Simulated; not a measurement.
Computed with an electronic-structure code on PBE0-D4/def2-TZVP structures; ΔE is electronic, products minus reactants. CCSD(T)/CBS is the MP2 limit (def2-TZVPP, def2-QZVPP) plus CCSD(T) − MP2 in def2-TZVPP, frozen cores. This one scheme is used for every species. One conformer a species, not always the lowest.

Reaction (silylene formation by 1,1-elimination): `O/C=N/[SiH2]Cl` → `N=CO` + `[SiH]Cl`

```json
{"species": "`O/C=N/[SiH2]Cl`", "CCSD(T)/def2-TZVPP energy (Eh)": "-919.09493"}
{"species": "`N=CO`", "CCSD(T)/def2-TZVPP energy (Eh)": "-169.63129"}
{"species": "`[SiH]Cl`", "CCSD(T)/def2-TZVPP energy (Eh)": "-749.36676"}
```

**Question.** Work out ΔE.

**Answer.** ΔE = (-169.63129) + (-749.36676) − (-919.09493) = 0.09688 Eh = +60.8 kcal/mol. CCSD(T)/CBS gives +62.2 kcal/mol.

Largest T1 diagnostic among the species: 0.014.

The D4 term adds +3.5 kcal/mol with B3LYP and +1.9 kcal/mol with PBE0; it sums over pairs of atoms, weighted by their polarisabilities, and B3LYP, whose exchange is more repulsive, gets the larger term. From PBE to PBE0 (25 % exact exchange), in def2-TZVPP and without D4, ΔE moves by +3.8 kcal/mol.

B3LYP here is the variant with VWN-RPA as its local correlation; programs differ in this.

Wall-clock times of runs on species here (3 to 9 atoms): PBE0-D4/def2-TZVPP single point (3 runs), 0.85 to 2.3 s each on 2 to 4 threads; CCSD(T)/def2-QZVPP single point (2 runs), 16 s to 9.2 min each on 2 threads. They ran on Arm Neoverse V2 or Intel Xeon Platinum 8375C (where recorded). Some hosts were shared, and the program was a development build.
